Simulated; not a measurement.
Species: O3+. Configuration: [He] 2s1 2p1 3p1 (not the ground configuration).

Method: Dirac Kohn-Sham, LDA (Slater exchange, VWN5 correlation), spin-unpolarised, spherical densities, finite nucleus; open shells fill j = l - 1/2 first; Fermi nuclear charge, rms radius 2.6991 fm; computed with a radial shooting solver on a logarithmic mesh with Libxc functionals.

Energy parts (hartree):
| part | energy |
|---|---|
| total | -68.46396 |
| kinetic | 68.34679 |
| electron-nucleus | -150.24602 |
| Hartree | 19.13986 |
| exchange-correlation | -5.70460 |

Orbitals (lengths in bohr, moments of r in powers of bohr; <r^-3> diverges for s and p1/2; r(90%) holds 90 % of the orbital's charge):
| orbital | occ. | eigenvalue (hartree) | r(90%) | <r^-3> | <r> |
|---|---|---|---|---|---|
| 1s1/2 | 2 | -22.06447 | 0.358 | - | 0.1998 |
| 2s1/2 | 1 | -3.28596 | 1.47 | - | 0.9487 |
| 2p1/2 | 1 | -2.79698 | 1.42 | - | 0.8720 |
| 2p3/2 | 0 | -2.79438 | 1.43 | 9.420 | 0.8729 |
| 3p1/2 | 1 | -0.93756 | 3.81 | - | 2.577 |
| 3p3/2 | 0 | -0.93705 | 3.81 | 1.864 | 2.579 |

The highest occupied level is 3p1/2 at -25.512 eV. The configuration is held as typed, so some empty levels lie below it. The electron density at the nucleus is 314.2 e/bohr^3.

Time and hardware: the calculation behind this took 0.04 s (wall time) on one thread (processor not recorded).
